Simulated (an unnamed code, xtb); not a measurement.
Ranking isomers of C4H8BN

5 gas-phase structures of C4H8BN, from a drawn sample of its isomers (lower ones may exist). Each was relaxed with GFN2-xTB; where two conformers were screened, the lower at r2SCAN-D4/def2-SVP is listed:

A. `BCCCC#N`, a singlet
B. `B[C@@H](C)CC#N`, a singlet
C. `BC(C)(C)C#N`, a singlet
D. `B[C@@H](C#N)CC`, a singlet
E. `BC[C@@H](C)C#N`, a singlet

Make a reasoned guess at their ranking by r2SCAN-D4/def2-SVP single-point energy.

Calculated order at r2SCAN-D4/def2-SVP: E (0.0), A (0.3), D (1.6), B (2.0), C (2.1) kcal/mol. Less than 1 kcal/mol parts E and A; D and B; B and C, so the order within those pairs means little.

Energies above the lowest of each column, in kcal/mol; the last columns are at B3LYP/def2-SVP geometries:

```
structure  GFN2-xTB  HF/STO-3G  r2SCAN-D4/def2-SVP  B3LYP/def2-SVP  CCSD(T)/def2-SVP + ΔMP2/def2-TZVPP
        E       0.1        0.0                 0.0             0.4                                 0.0
        A       1.0        0.0                 0.3             0.0                                 0.8
        D       0.0        0.8                 1.6             1.2                                 1.0
        B       1.7        1.9                 2.0             2.0                                 1.9
        C       0.5        2.6                 2.1             3.2                                 1.2
```

CCSD(T)/def2-SVP + ΔMP2/def2-TZVPP has A and E within 1 kcal/mol of each other at the bottom. CCSD(T)/def2-SVP + ΔMP2/def2-TZVPP orders those it was run on as E (0.0), A (0.8), D (1.0), C (1.2), B (1.9) kcal/mol. Less than 1 kcal/mol parts E and A; A and D; D and C; C and B, so the order within those pairs means little. Flexible structures stand in one conformer each, not always the lowest. ΔMP2 is the change of the MP2 energy from the smaller to the larger basis.

Over these structures GFN2-xTB departs from r2SCAN-D4/def2-SVP by 0.9 kcal/mol on average once a common shift is removed. The r2SCAN-D4/def2-SVP energy: about 6.4 s on a shared host (unnamed code, xtb 6.7.1).

Hardware for the timed runs behind this: 2 threads of Intel Xeon at 2.5 GHz (Skylake/Cascade Lake). The machines were shared with other jobs. The unnamed code was a development build.
